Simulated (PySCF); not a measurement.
**Radial density of Md²⁺ (mendelevium, charge +2)**

revPBE, [Rn] 5f12 6d1, one real determinant (an excited configuration). Computed with PySCF 2.14 in cc-pVDZ-X2C, with scalar relativity by spin-free X2C-1e.

```tsv
r (bohr)	4πr²ρ (e/bohr)	4πr²(ρα − ρβ)
0.0111	138.3	0.0000
0.0187	140.0	0.0003
0.0314	200.0	0.0031
0.0529	172.2	0.0197
0.0889	189.1	0.1066
0.150	147.1	0.4720
0.252	150.3	0.5032
0.423	61.94	0.1869
0.712	47.07	2.2251
1.20	18.67	1.5050
2.01	4.308	0.6662
3.39	0.3229	0.2105
5.70	0.01031	0.0099
9.58	6.808e-05	0.0001
```

Densities and radii are taken from the X2C orbitals without a picture-change correction, which distorts them close to the nucleus.

⟨L²⟩ = 30.00 against 56 for a pure K term, so this real determinant mixes terms. Spin-orbit coupling, absent here, splits the open shell strongly.
